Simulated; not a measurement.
Basis sets compared for Tb(CH2SiH3)3 (C3H15Si3Tb). Charge 0, multiplicity 7. Geometry r2SCAN-D4/def2-SVP. The program on 4 threads of Arm Neoverse V1 on a shared host; times are rough, and most runs start from earlier orbitals.

```xyz
22

Tb   -0.167   -0.330   -0.090
C     1.542    0.255   -1.629
Si    1.184   -1.200   -2.692
H     1.416    1.221   -2.148
H     2.539    0.219   -1.154
H     0.038   -1.924   -1.911
H     0.546   -0.936   -4.016
H     2.206   -2.283   -2.809
C    -1.894    1.248   -0.074
Si   -1.436    3.013    0.302
H    -2.401    1.208   -1.062
H    -2.630    0.899    0.682
H    -0.746    3.103    1.633
H    -0.473    3.537   -0.724
H    -2.579    3.988    0.350
C     0.761   -0.603    2.077
Si    0.171   -2.338    2.188
H     1.862   -0.512    2.065
H     0.346    0.056    2.859
H    -0.934   -2.628    3.152
H    -0.529   -2.551    0.803
H     1.177   -3.444    2.198
```

In the def2 sets Tb takes a core potential; there is no spin–orbit coupling. With an open 4f shell the SCF may have ended on a state above the lowest.

```csv
level,functions,energy (Eh),HOMO (eV),LUMO (eV),wall time
PBE-D4/def2-SVP,248,-1814.4366,-4.85,-4.01,53 s
PBE0-D4/def2-SVP,248,-1814.4165,-6.57,-1.51,95 s
```

Task: Estimate the rows for PBE-D4/def2-TZVP, PBE0-D4/def2-TZVP (with forces).

Result: 
```tsv
level	functions	energy (Eh)	HOMO (eV)	LUMO (eV)	wall time
PBE-D4/def2-TZVP	386	-1814.9121	-5.00	-4.14	91 s
PBE0-D4/def2-TZVP (with forces)	386	-1814.8764	-6.62	-1.62	5.6 min
```
